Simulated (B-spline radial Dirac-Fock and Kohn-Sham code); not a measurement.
Scattering functions of Hs³²⁺

System: Hs³²⁺ in the configuration [Xe] 4f14 5d8 (predicted ground configuration).

The computed values come from a B-spline atomic structure program: configuration-average Dirac-Fock orbitals. f₀ is the Fourier transform of the spherical electron density, S the Waller-Hartree incoherent function, and s = sin θ/λ.

```
s (Å⁻¹)      f₀       S
      0  76.000   0.000
   0.05  75.849   0.123
    0.1  75.399   0.485
   0.15  74.660   1.072
    0.2  73.648   1.859
   0.25  72.386   2.816
    0.3  70.900   3.907
   0.35  69.220   5.100
    0.4  67.378   6.361
   0.45  65.409   7.662
    0.5  63.346   8.980
    0.6  59.069  11.608
    0.7  54.781  14.168
    0.8  50.666  16.645
    0.9  46.848  19.042
      1  43.388  21.362
    1.1  40.301  23.595
    1.2  37.564  25.723
    1.4  32.961  29.597
    1.6  29.198  32.936
    1.8  25.991  35.821
      2  23.207  38.385
    2.5  17.934  43.980
      3  14.802  48.823
    3.5  12.937  52.962
      4  11.516  56.319
      5   8.923  61.032
      6   6.890  64.170
```

f₀ starts at the number of electrons, 76, and has fallen to half at s ≈ 1.18 Å⁻¹. The sum of ⟨r²⟩ over the electrons is 8.219 bohr².
